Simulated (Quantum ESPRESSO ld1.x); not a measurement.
Results of a calculation; reference values are marked as such.
Task: The mean radii <r> (bohr) of the occupied orbitals of an atom or ion are listed with their occupations. Code: ld1.x of Quantum ESPRESSO 7.5. Model: Dirac Kohn-Sham, LDA (Slater exchange, Perdew-Zunger correlation), spin-unpolarised, spherical densities, point nucleus.

orbital      occ.      <r>
1s1/2           2  0.01342
2s1/2           2  0.05499
2p1/2           2  0.04442
2p3/2           4  0.05447
3s1/2           2   0.1350
3p1/2    0.666667   0.1256
3p3/2     1.33333   0.1406

Name the element and its charge. Open shells, if any, are shared by 2j + 1.

Result: Z = 93, neptunium, charge +79: Np79+ in [Ne] 3s2 3p2. The 1s radius gives Z: for a bare nucleus <r> = (2 gamma + 1)/(2Z) with gamma = sqrt(1 - (Z/c)^2), 0.01327 bohr for Z = 93, and screening makes it slightly larger (0.01342 here). The occupations add up to 14, and the charge is Z minus that.

Cost: the calculation behind this needed 0.62 s (wall time) on one thread (processor not recorded).
